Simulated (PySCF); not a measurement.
All of these have the formula C3H6F4Si. Computed with TDDFT B3LYP/def2-SVPD, vertical, gas phase, core orbitals frozen in the response in PySCF. Geometries: GFN2-xTB; one conformer of each isolated species. Triplets are in the Tamm–Dancoff approximation.

A. `C(F)(F)(C[Si@H](C)F)F`
B. `CC[Si@@H](F)C(F)(F)F`
C. `C[C@@](F)([SiH3])C(F)(F)F`
D. `FCC[SiH2]C(F)(F)F`

Lowest singlet levels (six at most, fewer where fewer were computed) with oscillator strengths:

1. 153 nm (f 0.008); 148 nm (f 0.018); 145 nm (f 0.073); 140 nm (f 0.038); 139 nm (f 0.004); 136 nm (f 0.069); T1 7.75 eV
2. 158 nm (f 0.041); 151 nm (f 0.005); 147 nm (f 0.188); 145 nm (f 0.053); 141 nm (f 0.008); 138 nm (f 0.016); T1 7.25 eV
3. 166 nm (f 0.016); 155 nm (f 0.004); 153 nm (f 0.022); 143 nm (f 0.016); 142 nm (f 0.001); 139 nm (f 0.001); T1 7.08 eV
4. 154 nm (f 0.014); 151 nm (f 0.001); 147 nm (f 0.029); 143 nm (f 0.003); 142 nm (f 0.041); 140 nm (f 0.080); T1 7.53 eV

**Question.** Match each spectrum to its molecule.

**Answer.** 1 = A, 2 = C, 3 = B, 4 = D.
- A: S1 at 8.10 eV, HOMO→LUMO (97%); Löwdin shares by element: HOMO carbon 49% or more, silicon 20%, fluorine 10% or more (atoms not listed hold the other 21%); LUMO silicon 34%, hydrogen 14% or more, fluorine 11% or more, carbon 9% or more (atoms not listed hold the other 31%); HOMO -9.22 and LUMO 0.04 eV.
- B: S1 at 7.47 eV, HOMO→LUMO (97%); Löwdin shares by element: HOMO carbon 46%, silicon 18% (atoms not listed hold the other 36%); LUMO silicon 34%, hydrogen 12% or more, fluorine 11% or more, carbon 8% or more (atoms not listed hold the other 36%); HOMO -8.98 and LUMO -0.43 eV.
- C: S1 at 7.82 eV, HOMO→LUMO (88%), HOMO→LUMO+2 (9%); Löwdin shares by element: HOMO carbon 36% or more, fluorine 22% or more, silicon 20% (atoms not listed hold the other 22%); LUMO silicon 38%, hydrogen 30% or more (atoms not listed hold the other 32%); HOMO -8.87 and LUMO -0.16 eV.
- D: S1 at 8.03 eV, HOMO→LUMO (87%), HOMO-1→LUMO (10%); Löwdin shares by element: HOMO carbon 44%, silicon 17% (atoms not listed hold the other 38%); LUMO carbon 28% or more, silicon 21%, hydrogen 9% or more (atoms not listed hold the other 41%); HOMO -9.06 and LUMO -0.14 eV.
A and D have S1 within 0.08 eV of each other; their strongest listed levels stand at 8.56 eV (f 0.073) and 8.84 eV (f 0.080).

Cost: 4 timed runs behind this (TDDFT B3LYP/def2-SVPD; inputs of 14 atoms) needed 85 to 94 s of wall time each, on one thread of Arm Neoverse N1. The hosts were shared with other jobs.
